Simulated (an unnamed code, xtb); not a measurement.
Bond length: GFN2-xTB against PBE0 for 9 species with Ge–H bonds (Å; each level at its own relaxed geometries; xtb for GFN2-xTB; the unnamed code for the rest; where no basis is named, def2-TZVP; DFT functionals carry a dispersion term only where D3 is named).

```json
[
 {"species": "[C3H9Ge]+ (the isomer [(CH3)2C–GeH3]+), singlet", "quantity": "mean Ge–H bond", "GFN2-xTB": "1.487"},
 {"species": "C2H8Ge2 (SMILES [GeH3]/[CH]=[CH]/[GeH3]), singlet", "quantity": "mean Ge–H bond", "GFN2-xTB": "1.495"},
 {"species": "C2H10Ge2 (SMILES [CH3][GeH2][CH2][GeH3]), singlet", "quantity": "mean Ge–H bond", "GFN2-xTB": "1.499"},
 {"species": "GeH3(iBu), singlet", "quantity": "mean Ge–H bond", "GFN2-xTB": "1.496"},
 {"species": "C2H6Ge (SMILES C=[CH][GeH3]), singlet", "quantity": "mean Ge–H bond", "GFN2-xTB": "1.494"},
 {"species": "C3H10Ge (SMILES C[CH](C)[GeH3]), singlet", "quantity": "mean Ge–H bond", "GFN2-xTB": "1.497"},
 {"species": "C3H6Ge (SMILES C#C[CH2][GeH3]), singlet", "quantity": "mean Ge–H bond", "GFN2-xTB": "1.495"},
 {"species": "C2H4Ge (SMILES C#[C][GeH3]), singlet", "quantity": "mean Ge–H bond", "GFN2-xTB": "1.491"},
 {"species": "[Ge3H7]+, singlet", "quantity": "mean Ge–H bond", "GFN2-xTB": "1.511"}
]
```

Q: Predict the sign and size of the difference between GFN2-xTB and PBE0 for these rows.

A: Over these rows GFN2-xTB lies above PBE0 in 0 and below it in 9. Mean signed difference -0.040 Å (median -0.042), mean absolute 0.040 Å. Range: -0.044 (C2H8Ge2 (SMILES [GeH3]/[CH]=[CH]/[GeH3]), singlet) to -0.019 ([Ge3H7]+, singlet); nearest: [Ge3H7]+, singlet.

| species | quantity | GFN2-xTB | PBE | PBE0 | GFN2-xTB − PBE0 |
|---|---|---|---|---|---|
| [C3H9Ge]+ (the isomer [(CH3)2C–GeH3]+), singlet | mean Ge–H bond | 1.487 | 1.538 | 1.527 | -0.040 |
| C2H8Ge2 (SMILES [GeH3]/[CH]=[CH]/[GeH3]), singlet | mean Ge–H bond | 1.495 | 1.549 | 1.539 | -0.044 |
| C2H10Ge2 (SMILES [CH3][GeH2][CH2][GeH3]), singlet | mean Ge–H bond | 1.499 | 1.551 | 1.541 | -0.042 |
| GeH3(iBu), singlet | mean Ge–H bond | 1.496 | 1.550 | 1.540 | -0.044 |
| C2H6Ge (SMILES C=[CH][GeH3]), singlet | mean Ge–H bond | 1.494 | 1.549 | 1.539 | -0.044 |
| C3H10Ge (SMILES C[CH](C)[GeH3]), singlet | mean Ge–H bond | 1.497 | 1.552 | 1.542 | -0.044 |
| C3H6Ge (SMILES C#C[CH2][GeH3]), singlet | mean Ge–H bond | 1.495 | 1.546 | 1.536 | -0.041 |
| C2H4Ge (SMILES C#[C][GeH3]), singlet | mean Ge–H bond | 1.491 | 1.543 | 1.533 | -0.042 |
| [Ge3H7]+, singlet | mean Ge–H bond | 1.511 | 1.542 | 1.530 | -0.019 |

PBE0 is itself an approximate functional, so these are differences between two approximations. How the rows were picked: each rests on the lowest structure that PBE0 found for a species, here main-group singlets alone whose bonds of this kind lie within 0.06 Å of each other, and only if it has the bonds drawn (isomer and cluster sets apart). 35 such values of this class stand on points that pass the checks (modes over 15 cm⁻¹, clear bonding, no singlet with degenerate open orbitals and, where defined, T1 under 0.022 for singlets or 0.03 for open shells and <S²> within 0.1 of the pure value); species with a large T1 in CCSD(T) are not taken. For 23 of them GFN2-xTB reaches like points (same bonds, angles within 12°, torsions within 30°, angle sums at three-coordinate atoms within 8°) that pass too; the other 12 are left out, so the spread may be understated. These 9, one a species, are a random draw from those not tabulated elsewhere. Differences are taken before rounding.
